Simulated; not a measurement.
Reactions of C₃H₇Al, SMILES `C=[CH][AlH][CH3]`.

Gas-phase electronic energies from the program, PBE0-D4/def2-TZVP geometries. CCSD(T)/CBS is the MP2 limit (def2-TZVPP, def2-QZVPP) plus CCSD(T) − MP2 in def2-TZVPP, frozen cores. This one scheme is used for every species. def2 core potentials past Kr. For I, Se, Te outer-core shells are correlated without core-valence functions, which leaves a few kJ/mol of doubt a bond. Scalar relativity is left out up to krypton. One conformer a species, not always the lowest.

Order these by ΔE at CCSD(T)/CBS, lowest first. (Best estimate.)
A. `C=[CH][AlH][CH3]` + `CBOCO` → `C=[CH][AlH][OH]` + `CBOCC`
B. `C=[CH][AlH][CH3]` + `N#CC[SeH]` → `C=[CH][AlH2]` + `C[Se]CC#N`
C. `C=[CH][AlH][CH3]` + HI → `[CH3][AlH][I]` + `C=C`
D. `C=[CH][AlH][CH3]` + `FC1C=C1` → `C=[CH][AlH][F]` + `CC1C=C1`
E. `C=[CH][AlH][CH3]` + `OC=S` → `COC=S` + `C=[CH][AlH2]`
F. `C=[CH][AlH][CH3]` + H₂Te → `[CH3][AlH][TeH]` + `C=C`
G. `C=[CH][AlH][CH3]` + `ClB[SiH]1C[SiH2]1` → `C=[CH][AlH][Cl]` + `CB[SiH]1C[SiH2]1`
H. `C=[CH][AlH][CH3]` + `N[SiH2]N[SiH2]Cl` → `[CH3][AlH][NH][SiH2]Cl` + `C=C[SiH2]N`

D (-50.4 kcal/mol), A (-40.0 kcal/mol), C (-38.1 kcal/mol), F (-29.6 kcal/mol), G (-27.1 kcal/mol), H (-7.6 kcal/mol), B (+7.4 kcal/mol), E (+20.3 kcal/mol).

Largest T1 diagnostic: 0.018, for `OC=S`.

Wall times of runs on species here (2 to 14 atoms): PBE0-D4/def2-TZVPP single point (23 runs), 0.25 to 12 s each; PBE0-D4/def2-TZVP vibrational analysis (18 runs), 1.5 s to 6.6 min each. They ran on 2 to 4 threads of various AMD EPYC, Arm Neoverse and Intel Xeon processors (where recorded). Some hosts were shared, so the times are rough. The program was a development build.
